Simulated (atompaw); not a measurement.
Pseudopotential generation for silver (Ag): PAW (atompaw), PBE, non-relativistic.

atompaw 4.2.0.5 input, output lines left out:

```
Ag 47
GGA-PBE loggrid 1500 logderivrange -8 5 326
5 5 4 0 0 0
5 0 1
5 1 0
0 0 0
c
c
c
v
v
c
c
v
v
c
v
2
1.70 1.65 1.60 1.45
n
n
y
-0.25
n
bloechl sinc
3 0.5 vpsmatchnc
```

All-electron outer shells of the reference configuration (PBE, non-relativistic, ld1.x):

```tsv
shell	level (eV)	outermost node (bohr)	outermost maximum (bohr)
3d	-363.38	–	0.28
4s	-87.74	0.45	0.85
4p	-56.69	0.45	0.89
4d	-7.91	0.43	1.03
5s	-3.99	1.15	2.62
5p	-0.77	1.27	3.95
```

Does this generation succeed?

No. atompaw 4.2.0.5 stopped with "atompaw: The overlap operator has at least one negative eigenvalue!": the overlap operator built from these waves and projectors is not positive definite.

Time and hardware: the atompaw run behind this lasted 0.37 s of wall time on one thread (processor not recorded).
